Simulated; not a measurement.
Results of a calculation; reference values are marked as such.
Th XLV, configuration [Kr] 4d10.

Level of theory: Dirac Kohn-Sham, PBE, spin-unpolarised, spherical densities, point nucleus (a radial shooting solver on a logarithmic mesh with Libxc functionals).

Energy parts (hartree):
total: -25313.6570
kinetic: 30956.3037
electron-nucleus: -61700.6421
Hartree: 5809.4571
exchange-correlation: -378.7757

Orbitals (lengths in bohr, moments of r in powers of bohr):
1s1/2: occ. 2; eigenvalue (hartree) -4107.772; <r> 0.01408
2s1/2: occ. 2; eigenvalue (hartree) -819.6684; <r> 0.05842
2p1/2: occ. 2; eigenvalue (hartree) -792.2135; <r> 0.04746
2p3/2: occ. 4; eigenvalue (hartree) -666.0177; <r> 0.05742
3s1/2: occ. 2; eigenvalue (hartree) -258.6909; <r> 0.1511
3p1/2: occ. 2; eigenvalue (hartree) -246.4432; <r> 0.1421
3p3/2: occ. 4; eigenvalue (hartree) -217.0925; <r> 0.1595
3d3/2: occ. 4; eigenvalue (hartree) -197.8541; <r> 0.1377
3d5/2: occ. 6; eigenvalue (hartree) -191.8304; <r> 0.1429
4s1/2: occ. 2; eigenvalue (hartree) -111.3776; <r> 0.3117
4p1/2: occ. 2; eigenvalue (hartree) -105.9281; <r> 0.3079
4p3/2: occ. 4; eigenvalue (hartree) -96.91770; <r> 0.3356
4d3/2: occ. 4; eigenvalue (hartree) -88.42094; <r> 0.3244
4d5/2: occ. 6; eigenvalue (hartree) -86.60595; <r> 0.3321

The highest occupied level is 4d5/2 at -2356.7 eV. Summed over all electrons, <r^2> = 2.665 bohr^2, which gives a Langevin (diamagnetic) susceptibility term of -2.11 x 10^-6 cm^3/mol. For comparison, the ionisation energy in NIST's Atomic Spectra Database is 2390 eV (theoretical). In exact Kohn-Sham theory the highest level is minus the ionisation energy, but local and semilocal functionals leave it too shallow, through self-interaction and a potential that decays too fast; potentials with the right tail come closer. The density falls to 0.001 e/bohr^3 at r = 0.94 bohr.

Time and hardware: the run behind this took 0.1 s on one thread (processor not recorded).
